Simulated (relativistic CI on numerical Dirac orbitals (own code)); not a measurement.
# One change at a time: Fm³²⁺

Base calculation: Dirac-Coulomb-Breit CI, orbitals from a KLI potential per configuration, model QED (radiative potential, 1s self-energy scaled to tabulated hydrogen-like ionisation energies), unscaled Slater integrals.

Configurations in the expansion (outside the closed core [Kr] 4d10 4f14): 5s2.5p6, 5s2.5p5.5d, 5s.5p6.5d, 5s2.5p5.5f, 5s2.5p5.5g, 5s.5p6.5f, 5s2.5p5.6s, 5s.5p6.5g, 5p6.5d2, 5p5.5d3, 5p5.5d2.5f, 5p5.5d2.5g, 5p5.5d2.6s. Double excitations out of closed p, d and f shells are left out; levels of such configurations are missing from the list, as are those of other unlisted configurations, and high levels can miss mixing partners.

Variants: (1) QED terms removed. Shifts of the energy above 5s2.5p6 1S_0, in cm⁻¹, for the lowest level and the first level of each name with at least 55 % of one term (blank where a level changes its place among those of its configuration and J or its character, or is not in the variant):

| Level | Base | Δ(1) |
| --- | --- | --- |
| 5s2.5p6 1S_0 | 0 | 0 |
| 5s2.5p5.5d 3P°_0 | 982395 | +2054 |
| 5s2.5p5.5d 3P°_1 | 1012595 | +2036 |
| 5s2.5p5.5d 3F°_3 | 1027447 | +2056 |
| 5s2.5p5.5d 3F°_4 | 1169627 | +1714 |
| 5s2.5p5.5d 3D°_3 | 1216335 | +1710 |
| 5s2.5p5.5d 3F°_2 | 1963733 | +2009 |
| 5s2.5p5.5f 3D_1 | 2451327 | +2861 |
| 5s2.5p5.5f 3D_2 | 2485453 | +2579 |
| 5s2.5p5.5f 3G_4 | 2509600 | +2027 |
| 5s2.5p5.5f 3F_3 | 2523116 | +2086 |
| 5s2.5p5.5f 3G_5 | 2534674 | +1884 |
| 5s2.5p5.5f 1F_3 | 2545924 | +2069 |
| 5s2.5p5.5f 3F_4 | 2573858 | +1881 |

At this charge energies of transitions that change n are usually good to better than 1 %, and those within a shell (Δn = 0) to a few per cent.

Ionisation energy from the two ground configurations alone: base 1108.27 eV. The NIST ASD value (theoretical) is 1110 eV.

LS names give the leading component of a level, which can be under half, so a name can repeat, a term be missing and a line seem to break the LS rules.

Of two timed runs behind this, the shorter needed 1.6 s of wall time and the longer 2.2 s, on one thread of Arm Neoverse N1. The hosts were shared, so the times are rough.
